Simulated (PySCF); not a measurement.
C2H4ClFSi2, SMILES C(#C[SiH2]Cl)[SiH2]F. Atoms are numbered in the order given.

```xyz
10

Si     2.7374     0.5760    -0.4322
F      3.7138    -0.7185    -0.4112
C      1.0177     0.0170    -0.1401
C     -0.1389    -0.3340     0.0535
Si    -1.8645    -0.8772     0.3445
Cl    -3.0978     0.7771     0.3312
H      2.8305     1.2129    -1.7697
H      3.1514     1.4942     0.6581
H     -2.2817    -1.7967    -0.7447
H     -1.9562    -1.5347     1.6732
```

The structure is a stationary point at PBE0-D3(BJ)/def2-SVP. This is a generated structure with no PubChem entry under its InChIKey; it may be hypothetical.

Two levels are set side by side: PBE/pcSseg-1 (PySCF) and B3LYP/pcSseg-1 (PySCF). GIAO shifts against CFCl3 (¹⁹F), HCl (³⁵Cl), TMS (²⁹Si), TMS (¹H), TMS (¹³C) at the same level; non-relativistic, no solvent, atoms listed together averaged. Without spin–orbit terms, shifts of atoms bonded to Cl or Br come out too high at both levels. Differences are taken from unrounded values.

| quantity | PBE |
|---|---|
| δ(²⁹Si) of Si1 (ppm) | -30.9 |
| δ(¹⁹F) of F2 (ppm) | -244.6 |
| δ(¹³C) of C3 (ppm) | 117.7 |
| δ(¹³C) of C4 (ppm) | 115.8 |
| δ(²⁹Si) of Si5 (ppm) | -43.2 |
| δ(³⁵Cl) of Cl6 (ppm) | -27.6 |
| δ(¹H) of H7, H8 (ppm) | 5.60 |
| δ(¹H) of H9, H10 (ppm) | 5.67 |

### Question
These are the PBE values. What does B3LYP give? (The exact figures need the calculation; the answer reports its results.)

### Answer

```csv
quantity,B3LYP,PBE minus B3LYP
δ(²⁹Si) of Si1 (ppm),-36.5,5.6
δ(¹⁹F) of F2 (ppm),-222.2,-22.4
δ(¹³C) of C3 (ppm),118.2,-0.5
δ(¹³C) of C4 (ppm),116.8,-1.0
δ(²⁹Si) of Si5 (ppm),-44.4,1.2
δ(³⁵Cl) of Cl6 (ppm),-37.3,9.7
"δ(¹H) of H7, H8 (ppm)",5.28,0.32
"δ(¹H) of H9, H10 (ppm)",5.39,0.28
```

Rough cost on one machine, each run with all the roots and properties that it gave: B3LYP against PBE within a factor of 2.
